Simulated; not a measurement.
Xe+, configuration [Kr] 4d10 5s2 5p5 (the NIST ground configuration). All-electron calculation, scalar-relativistic Kohn-Sham, LDA (Slater exchange, Perdew-Wang correlation), spin-polarised, spherical densities, point nucleus; open shells are filled with parallel spins first (spin-orbit coupling, left out, can overturn this in heavy ions). Program: a radial shooting solver on a logarithmic mesh with Libxc functionals.

Local quantities along the radius. ELF = 1/(1 + alpha^2) is the electron localisation function; alpha = (tau - tau_W)/tau_unif compares the Pauli kinetic energy density with that of the uniform gas (summed over spins). tau is taken from the large components.

r (bohr),ELF,alpha
0.001426,0.999,0.02384
0.001901,0.999,0.02479
0.002516,0.999,0.02662
0.003355,0.999,0.02985
0.004439,0.999,0.03506
0.005921,0.998,0.04410
0.007834,0.996,0.05958
0.01045,0.992,0.08983
0.01383,0.978,0.1510
0.01844,0.920,0.2952
0.0244,0.720,0.6238
0.03254,0.403,1.218
0.04306,0.331,1.422
0.05743,0.546,0.9123
0.07599,0.739,0.5948
0.1013,0.677,0.6904
0.1341,0.379,1.281
0.1788,0.410,1.198
0.2366,0.713,0.6342
0.3156,0.709,0.6402
0.4176,0.248,1.742
0.557,0.430,1.152
0.737,0.767,0.5513
0.9829,0.580,0.8503
1.301,0.274,1.627
1.735,0.548,0.9076
2.295,0.788,0.5192
3.061,0.641,0.7480
4.05,0.214,1.914
5.402,0.013,8.595
7.148,0.000,71.07

On this mesh the ELF has minima near r = 0.037, 0.15, 0.48, 1.3 bohr, which separate the shells, and maxima near 0.088 (0.75), 0.27 (0.76), 0.74 (0.77), 2.3 (0.79).

Run time: the calculation behind this needed 0.23 s (wall time) on one thread (processor not recorded).
